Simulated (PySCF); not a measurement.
PySCF job for C₃H₉NSi, SMILES N[SiH2]C1CC1, PBE/def2-TZVP. Coordinates come from a B3LYP-D3(BJ)/def2-SVP optimisation. One conformer was computed; it need not be the lowest.

```python
import numpy as np
from pyscf import gto, scf, dft, lo
from pyscf.data import radii
from pyscf.prop.polarizability import rks as pol

mol = gto.M(
    atom='''
    N     2.29749456    0.31044856    0.16643982
    Si    0.84285828   -0.26515662   -0.58925903
    C    -0.76646074    0.51457081   -0.03203981
    C    -1.48430748   -0.00883586    1.20008489
    C    -2.06423943   -0.26426880   -0.15796384
    H     2.74024371    1.15402409   -0.18452216
    H     2.40967791    0.24314868    1.17383894
    H     0.69731102   -1.72558649   -0.29979358
    H     1.02955763   -0.03916206   -2.05319635
    H    -0.85723269    1.59556821   -0.19605748
    H    -1.04422588   -0.85499584    1.73908345
    H    -1.98318289    0.71686412    1.84903603
    H    -2.96350403    0.28512103   -0.45078377
    H    -2.02107665   -1.28472609   -0.55354467
    ''',
    basis='def2-TZVP',
    charge=0,
    spin=0,
    max_memory=1600,
    verbose=4,
)
mf = dft.RKS(mol, xc='pbe').density_fit(auxbasis='def2-universal-jkfit')
mf.grids.level = 3
mf.conv_tol = 1e-10
mf.max_cycle = 100
mf.kernel()
mf.analyze()

# [left out here: the lines that compute and print the populations, bond orders and multipoles]
```

Program output:

```
PySCF version 2.14.0

[INPUT] verbose = 4
[INPUT] num. atoms = 14
[INPUT] num. electrons = 48
[INPUT] charge = 0
[INPUT] spin (= nelec alpha-beta = 2S) = 0
[INPUT] symmetry False subgroup None
[INPUT] Mole.unit = angstrom
[INPUT] Symbol           X                Y                Z      unit          X                Y                Z       unit  Magmom
[INPUT]  1 N      2.297494560000   0.310448560000   0.166439820000 AA    4.341635491078   0.586662754166   0.314525676022 Bohr   0.0
[INPUT]  2 Si     0.842858280000  -0.265156620000  -0.589259030000 AA    1.592771311022  -0.501073391915  -1.113538183127 Bohr   0.0
[INPUT]  3 C     -0.766460740000   0.514570810000  -0.032039810000 AA   -1.448400883831   0.972397902596  -0.060546465983 Bohr   0.0
[INPUT]  4 C     -1.484307480000  -0.008835860000   1.200084890000 AA   -2.804934621843  -0.016697355475   2.267831768329 Bohr   0.0
[INPUT]  5 C     -2.064239430000  -0.264268800000  -0.157963840000 AA   -3.900847178228  -0.499395655267  -0.298508395185 Bohr   0.0
[INPUT]  6 H      2.740243710000   1.154024090000  -0.184522160000 AA    5.178310126462   2.180789471250  -0.348696346313 Bohr   0.0
[INPUT]  7 H      2.409677910000   0.243148680000   1.173838940000 AA    4.553631298314   0.459484412750   2.218234110950 Bohr   0.0
[INPUT]  8 H      0.697311020000  -1.725586490000  -0.299793580000 AA    1.317726851441  -3.260885870350  -0.566527760103 Bohr   0.0
[INPUT]  9 H      1.029557630000  -0.039162060000  -2.053196350000 AA    1.945581950156  -0.074005567874  -3.879978781457 Bohr   0.0
[INPUT] 10 H     -0.857232690000   1.595568210000  -0.196057480000 AA   -1.619935009124   3.015186929963  -0.370494941872 Bohr   0.0
[INPUT] 11 H     -1.044225880000  -0.854995840000   1.739083450000 AA   -1.973300925383  -1.615707975242   3.286391428264 Bohr   0.0
[INPUT] 12 H     -1.983182890000   0.716864120000   1.849036030000 AA   -3.747672517023   1.354676855327   3.494171691153 Bohr   0.0
[...]
MO #190 energy= 4.12035964459223   occ= 0
MO #191 energy= 4.19495783489572   occ= 0
MO #192 energy= 4.22648605544408   occ= 0
MO #193 energy= 4.284836765714     occ= 0
MO #194 energy= 4.31358576171868   occ= 0
MO #195 energy= 4.3307867427601    occ= 0
MO #196 energy= 4.39937091914229   occ= 0
MO #197 energy= 4.44637767090167   occ= 0
MO #198 energy= 4.61678075607637   occ= 0
MO #199 energy= 4.6344880642391    occ= 0
MO #200 energy= 4.69898096289626   occ= 0
MO #201 energy= 4.70987658963242   occ= 0
MO #202 energy= 4.76979259901975   occ= 0
MO #203 energy= 4.84760902930473   occ= 0
MO #204 energy= 4.90407453649224   occ= 0
MO #205 energy= 4.94337720515096   occ= 0
MO #206 energy= 5.20533770510567   occ= 0
MO #207 energy= 5.55376766377822   occ= 0
MO #208 energy= 6.12020547164203   occ= 0
MO #209 energy= 6.2686348619765    occ= 0
MO #210 energy= 6.60846205422607   occ= 0
MO #211 energy= 11.3639787397556   occ= 0
MO #212 energy= 22.079145635923    occ= 0
MO #213 energy= 22.116300744773    occ= 0
MO #214 energy= 22.131809709933    occ= 0
MO #215 energy= 31.3928269997061   occ= 0
 ** Mulliken pop on meta-lowdin orthogonal AOs  **
 ** Mulliken pop  **
pop of  0 N 1s            1.99989
pop of  0 N 2s            1.33774
pop of  0 N 3s            0.00199
pop of  0 N 4s            0.00197
pop of  0 N 5s            0.00013
pop of  0 N 2px           1.54094
pop of  0 N 2py           1.49560
pop of  0 N 2pz           1.29661
pop of  0 N 3px           0.01488
pop of  0 N 3py           0.01215
pop of  0 N 3pz           0.00308
pop of  0 N 4px           0.00107
pop of  0 N 4py           0.00085
pop of  0 N 4pz           0.00057
pop of  0 N 3dxy          0.00193
pop of  0 N 3dyz          0.00052
pop of  0 N 3dz^2         0.00154
pop of  0 N 3dxz          0.00081
pop of  0 N 3dx2-y2       0.00140
pop of  0 N 4dxy          0.00031
pop of  0 N 4dyz          0.00003
pop of  0 N 4dz^2         0.00008
pop of  0 N 4dxz          0.00026
pop of  0 N 4dx2-y2       0.00009
pop of  0 N 4f-3          0.00026
pop of  0 N 4f-2          0.00030
pop of  0 N 4f-1          0.00007
pop of  0 N 4f+0          0.00072
pop of  0 N 4f+1          0.00011
pop of  0 N 4f+2          0.00011
pop of  0 N 4f+3          0.00042
pop of  1 Si 1s           1.99998
pop of  1 Si 2s           1.99956
pop of  1 Si 3s           1.02682
pop of  1 Si 4s           0.00336
pop of  1 Si 5s           0.00031
pop of  1 Si 2px          1.99979
pop of  1 Si 2py          1.99978
pop of  1 Si 2pz          1.99978
pop of  1 Si 3px          0.62316
pop of  1 Si 3py          0.79574
pop of  1 Si 3pz          0.77656
pop of  1 Si 4px          0.00943
pop of  1 Si 4py          0.00762
pop of  1 Si 4pz          0.00667
pop of  1 Si 5px          0.00154
pop of  1 Si 5py          0.00075
pop of  1 Si 5pz          0.00081
pop of  1 Si 6px          0.00020
pop of  1 Si 6py          0.00010
pop of  1 Si 6pz          0.00010
pop of  1 Si 3dxy         0.00663
pop of  1 Si 3dyz         0.00579
pop of  1 Si 3dz^2        0.00882
pop of  1 Si 3dxz         0.00522
pop of  1 Si 3dx2-y2      0.01246
pop of  1 Si 4dxy         0.00126
pop of  1 Si 4dyz         0.00035
pop of  1 Si 4dz^2        0.00280
pop of  1 Si 4dxz         0.00134
pop of  1 Si 4dx2-y2      0.00291
pop of  1 Si 4f-3         0.00081
pop of  1 Si 4f-2         0.00011
pop of  1 Si 4f-1         0.00021
pop of  1 Si 4f+0         0.00074
pop of  1 Si 4f+1         0.00030
pop of  1 Si 4f+2         0.00025
pop of  1 Si 4f+3         0.00055
pop of  2 C 1s            1.99985
pop of  2 C 2s            1.04739
pop of  2 C 3s            0.00230
pop of  2 C 4s            0.00269
pop of  2 C 5s            0.00033
pop of  2 C 2px           1.09318
pop of  2 C 2py           1.10173
pop of  2 C 2pz           1.09899
pop of  2 C 3px           0.00213
pop of  2 C 3py           0.00237
pop of  2 C 3pz           0.00260
pop of  2 C 4px           0.00152
pop of  2 C 4py           0.00038
pop of  2 C 4pz           0.00040
pop of  2 C 3dxy          0.00215
pop of  2 C 3dyz          0.00087
pop of  2 C 3dz^2         0.00116
pop of  2 C 3dxz          0.00159
pop of  2 C 3dx2-y2       0.00045
pop of  2 C 4dxy          0.00028
pop of  2 C 4dyz          0.00009
pop of  2 C 4dz^2         0.00029
pop of  2 C 4dxz          0.00038
pop of  2 C 4dx2-y2       0.00049
pop of  2 C 4f-3          0.00105
pop of  2 C 4f-2          0.00033
pop of  2 C 4f-1          0.00020
pop of  2 C 4f+0          0.00044
pop of  2 C 4f+1          0.00016
pop of  2 C 4f+2          0.00025
pop of  2 C 4f+3          0.00006
pop of  3 C 1s            1.99985
pop of  3 C 2s            0.99493
pop of  3 C 3s            0.00256
pop of  3 C 4s            0.00076
pop of  3 C 5s            0.00007
pop of  3 C 2px           1.12006
pop of  3 C 2py           1.12935
pop of  3 C 2pz           0.96593
pop of  3 C 3px           0.00225
pop of  3 C 3py           0.00224
pop of  3 C 3pz           0.00428
pop of  3 C 4px           0.00081
pop of  3 C 4py           0.00036
pop of  3 C 4pz           0.00025
pop of  3 C 3dxy          0.00126
pop of  3 C 3dyz          0.00054
pop of  3 C 3dz^2         0.00349
pop of  3 C 3dxz          0.00071
pop of  3 C 3dx2-y2       0.00061
pop of  3 C 4dxy          0.00013
pop of  3 C 4dyz          0.00045
pop of  3 C 4dz^2         0.00012
pop of  3 C 4dxz          0.00030
pop of  3 C 4dx2-y2       0.00006
pop of  3 C 4f-3          0.00008
pop of  3 C 4f-2          0.00080
pop of  3 C 4f-1          0.00016
pop of  3 C 4f+0          0.00059
pop of  3 C 4f+1          0.00009
pop of  3 C 4f+2          0.00024
pop of  3 C 4f+3          0.00019
pop of  4 C 1s            1.99985
pop of  4 C 2s            0.99383
pop of  4 C 3s            0.00255
pop of  4 C 4s            0.00078
pop of  4 C 5s            0.00007
pop of  4 C 2px           1.03365
pop of  4 C 2py           1.10671
pop of  4 C 2pz           1.07213
pop of  4 C 3px           0.00310
pop of  4 C 3py           0.00267
pop of  4 C 3pz           0.00284
pop of  4 C 4px           0.00039
pop of  4 C 4py           0.00034
pop of  4 C 4pz           0.00053
pop of  4 C 3dxy          0.00188
pop of  4 C 3dyz          0.00079
pop of  4 C 3dz^2         0.00104
pop of  4 C 3dxz          0.00197
pop of  4 C 3dx2-y2       0.00093
pop of  4 C 4dxy          0.00027
pop of  4 C 4dyz          0.00017
pop of  4 C 4dz^2         0.00020
pop of  4 C 4dxz          0.00011
pop of  4 C 4dx2-y2       0.00030
pop of  4 C 4f-3          0.00082
pop of  4 C 4f-2          0.00034
pop of  4 C 4f-1          0.00006
pop of  4 C 4f+0          0.00045
pop of  4 C 4f+1          0.00014
pop of  4 C 4f+2          0.00036
pop of  4 C 4f+3          0.00001
pop of  5 H 1s            0.75351
pop of  5 H 2s            0.00488
pop of  5 H 3s            0.00391
pop of  5 H 2px           0.00114
pop of  5 H 2py           0.00105
pop of  5 H 2pz           0.00032
pop of  6 H 1s            0.75640
pop of  6 H 2s            0.00487
pop of  6 H 3s            0.00389
pop of  6 H 2px           0.00097
pop of  6 H 2py           0.00082
pop of  6 H 2pz           0.00064
pop of  7 H 1s            1.10747
pop of  7 H 2s            0.00262
pop of  7 H 3s            0.00099
pop of  7 H 2px           0.00010
pop of  7 H 2py           0.00317
pop of  7 H 2pz           0.00027
pop of  8 H 1s            1.09792
pop of  8 H 2s            0.00282
pop of  8 H 3s            0.00064
pop of  8 H 2px           0.00013
pop of  8 H 2py           0.00016
pop of  8 H 2pz           0.00315
pop of  9 H 1s            0.87054
pop of  9 H 2s            0.00402
pop of  9 H 3s            0.00244
pop of  9 H 2px           0.00021
pop of  9 H 2py           0.00052
pop of  9 H 2pz           0.00021
pop of  10 H 1s           0.87720
pop of  10 H 2s           0.00397
pop of  10 H 3s           0.00251
pop of  10 H 2px          0.00026
pop of  10 H 2py          0.00044
pop of  10 H 2pz          0.00028
pop of  11 H 1s           0.87060
pop of  11 H 2s           0.00415
pop of  11 H 3s           0.00253
pop of  11 H 2px          0.00030
pop of  11 H 2py          0.00036
pop of  11 H 2pz          0.00032
pop of  12 H 1s           0.86979
pop of  12 H 2s           0.00421
pop of  12 H 3s           0.00254
pop of  12 H 2px          0.00048
pop of  12 H 2py          0.00027
pop of  12 H 2pz          0.00023
pop of  13 H 1s           0.87424
pop of  13 H 2s           0.00400
pop of  13 H 3s           0.00255
pop of  13 H 2px          0.00017
pop of  13 H 2py          0.00055
pop of  13 H 2pz          0.00025
 [note: PySCF takes these on meta-Lowdin orbitals]
 ** Mulliken atomic charges  **
charge of    0N =     -0.71643
charge of    1Si =      0.69737
charge of    2C =     -0.36613
charge of    3C =     -0.23353
charge of    4C =     -0.22930
charge of    5H =      0.23518
charge of    6H =      0.23242
charge of    7H =     -0.11461
charge of    8H =     -0.10484
charge of    9H =      0.12205
charge of   10H =      0.11534
charge of   11H =      0.12175
charge of   12H =      0.12248
charge of   13H =      0.11824
Dipole moment(X, Y, Z, Debye): -0.16087,  1.30510,  0.96837
Mulliken charges [-0.5964  0.2809 -0.1356 -0.2363 -0.2249  0.2259  0.2248 -0.0471 -0.0388
  0.1008  0.111   0.1103  0.1115  0.114 ] spin [0. 0. 0. 0. 0. 0. 0. 0. 0. 0. 0. 0. 0. 0.]
lowdin charges [-0.2713  0.1792 -0.3413 -0.2446 -0.2403  0.1551  0.1541 -0.0273 -0.0304
  0.145   0.13    0.1298  0.1304  0.1317] spin [0. 0. 0. 0. 0. 0. 0. 0. 0. 0. 0. 0. 0. 0.]
meta_lowdin charges [-0.7164  0.6974 -0.3661 -0.2335 -0.2293  0.2352  0.2324 -0.1146 -0.1048
  0.1221  0.1153  0.1218  0.1225  0.1182] spin [0. 0. 0. 0. 0. 0. 0. 0. 0. 0. 0. 0. 0. 0.]
IAO charges [-0.8392  0.8641 -0.4513 -0.2891 -0.2853  0.2678  0.265  -0.1431 -0.1321
  0.1512  0.1435  0.1506  0.1514  0.1465] spin [0. 0. 0. 0. 0. 0. 0. 0. 0. 0. 0. 0. 0. 0.]
bond order N1-Si2: Mayer 1.179, Wiberg (Lowdin) 1.544
bond order Si2-C3: Mayer 0.952, Wiberg (Lowdin) 1.107
bond order Si2-C4: Mayer 0.057, Wiberg (Lowdin) 0.158
bond order C3-C4: Mayer 0.954, Wiberg (Lowdin) 1.236
bond order Si2-C5: Mayer 0.055, Wiberg (Lowdin) 0.158
bond order C3-C5: Mayer 0.926, Wiberg (Lowdin) 1.233
bond order C4-C5: Mayer 1.011, Wiberg (Lowdin) 1.299
bond order N1-H6: Mayer 0.919, Wiberg (Lowdin) 0.958
bond order N1-H7: Mayer 0.919, Wiberg (Lowdin) 0.959
bond order Si2-H8: Mayer 0.932, Wiberg (Lowdin) 0.902
bond order Si2-H9: Mayer 0.948, Wiberg (Lowdin) 0.912
bond order C3-H10: Mayer 0.931, Wiberg (Lowdin) 0.820
bond order C4-H11: Mayer 0.953, Wiberg (Lowdin) 0.871
bond order C4-H12: Mayer 0.945, Wiberg (Lowdin) 0.873
bond order C5-H13: Mayer 0.945, Wiberg (Lowdin) 0.872
bond order C5-H14: Mayer 0.956, Wiberg (Lowdin) 0.870
dipole / D [-0.1609  1.3051  0.9684] traceless quadrupole (Buckingham) / D A [[-0.434   3.7198  3.1375]
 [ 3.7198  0.8909 -0.6171]
 [ 3.1375 -0.6171 -0.457 ]]
ESP charges [-0.9963  0.4791 -0.2769 -0.3028 -0.3511  0.3869  0.3953 -0.0572 -0.0868
  0.1729  0.1644  0.1498  0.1745  0.1482]
Isotropic polarizability 70.1855922227
Polarizability anisotropy 17.0425447441
```

Self-consistency was reached. The polarizabilities are in bohr³. The printed anisotropy uses only the diagonal elements of the tensor in this frame; the off-diagonal ones are not zero, so the full anisotropy is somewhat larger.

Cost: very roughly 60 core-seconds.
